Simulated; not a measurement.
A set of 12 reactions (hydrolysis), with CCSD(T)/CBS values in kJ/mol:

```
                                                              reaction      ΔE
            `[CH3][In]([F])[C]#N` + H₂O → `[CH3][In]([OH])[F]` + `C#N`    10.3
                       `F[SiH2]B[SiH3]` + H₂O → `OB[SiH3]` + `F[SiH3]`  -149.7
                   `O[CH2][SnH2][SH]` + H₂O → `[OH][SnH2][SH]` + CH₃OH   -44.3
                               `B[SiH2]C#N` + H₂O → `B[SiH2]O` + `C#N`   -35.2
            `C=C[CH2][Al]([F])[F]` + H₂O → `[OH][Al]([F])[F]` + `C=CC`  -128.8
                                     `SC1COC1` + H₂O → `OC1COC1` + H₂S    32.1
                                 `N#CC[SeH]` + H₂O → `N#CO` + `C[SeH]`    72.1
                             `C/C=C(\C)Br` + H₂O → `C/C=C(\O)Br` + CH₄    33.7
`[CH3][Zr]([NH2])([OH])[OH]` + H₂O → `[CH3][Zr]([OH])([OH])[OH]` + NH₃   -67.4
                           `FBC[CH2][AlH2]` + H₂O → `OCCBF` + `[AlH3]`    72.0
                `C[SiH2][SnH2][F]` + H₂O → `[OH][SnH2][F]` + `C[SiH3]`     2.5
  `[NH2][Mo](=[O])(=[O])[OH]` + H₂O → `[O]=[Mo](=[O])([OH])[OH]` + NH₃   -23.1
```

Program: an electronic-structure code. Geometries: PBE0-D4/def2-TZVP. ΔE: electronic, gas phase. CCSD(T)/CBS adds triple-zeta CCSD(T) − MP2 to the extrapolated MP2 energy (def2 sets, frozen cores). This one scheme is used for every species. Double bonds are as drawn, so ΔE can hold a change between cis and trans. DFT in def2-TZVPP. B3LYP here is the variant with VWN-RPA as its local correlation; programs differ in this. def2 core potentials past Kr. For Br, In, Mo, Se, Sn, Zr outer-core shells are correlated without core-valence functions, which leaves a few kJ/mol of doubt a bond. Scalar relativity is left out up to krypton. One conformer a species, not always the lowest.

Question: Give the mean, mean absolute and largest difference (level minus CCSD(T)/CBS, kJ/mol) for: PBE-D4, r2SCAN-D4, PBE0-D4, B3LYP-D4, ωB97M-V, r2SCAN, PBE0, HF/def2-TZVPP, MP2/def2-TZVPP, SCS-MP2/def2-TZVPP, CCSD/def2-TZVPP, CCSD(T)/def2-TZVPP, MP2/def2-QZVPP, SCS-MP2/def2-QZVPP. (Estimate.)

Answer: Computed: 
| level | mean | mean absolute | largest |
| --- | --- | --- | --- |
| PBE-D4 | -1.2 | 7.7 | -19.1 |
| r2SCAN-D4 | -5.8 | 6.8 | -18.9 |
| PBE0-D4 | -0.2 | 6.6 | -16.1 |
| B3LYP-D4 | -6.4 | 6.4 | -14.6 |
| ωB97M-V | -5.0 | 6.2 | -11.6 |
| r2SCAN | -6.6 | 7.4 | -19.9 |
| PBE0 | -2.9 | 6.4 | -18.9 |
| HF/def2-TZVPP | -16.6 | 18.5 | -36.4 |
| MP2/def2-TZVPP | -0.6 | 3.1 | -11.5 |
| SCS-MP2/def2-TZVPP | -5.4 | 5.9 | -13.9 |
| CCSD/def2-TZVPP | -4.2 | 5.3 | -10.1 |
| CCSD(T)/def2-TZVPP | -2.8 | 3.7 | -6.0 |
| MP2/def2-QZVPP | 0.9 | 3.2 | 8.5 |
| SCS-MP2/def2-QZVPP | -3.9 | 4.2 | -10.8 |

The largest T1 diagnostic in the set is 0.025, for `[O]=[Mo](=[O])([OH])[OH]` (customary mark 0.02).

CCSD(T)/CBS is a level of theory with its own doubt, and the functionals carry their triple-zeta basis error, so these figures describe this set and don't rank the functionals.

Wall-clock times of runs on species here (3 to 12 atoms): PBE-D4/def2-TZVPP single point (35 runs), 0.2 to 3.9 s each on 2 to 4 threads, plus one NVIDIA H100 GPU for one of the runs; r2SCAN-D4/def2-TZVPP single point (35 runs), 0.45 to 7.5 s each on 2 to 4 threads, plus one NVIDIA H100 GPU for one of the runs; MP2/def2-QZVPP single point (24 runs), 5.5 to 38 s each on 2 to 4 threads, plus one NVIDIA H100 GPU for one of the runs; PBE0-D4/def2-TZVP vibrational analysis (28 runs), 0.8 s to 4.8 min each on 2 to 4 threads, plus one NVIDIA H100 GPU for one of the runs. They ran on various AMD EPYC, Arm Neoverse and Intel Xeon processors (where recorded). Some hosts and some GPUs were shared, so the times are rough. The program was a development build.
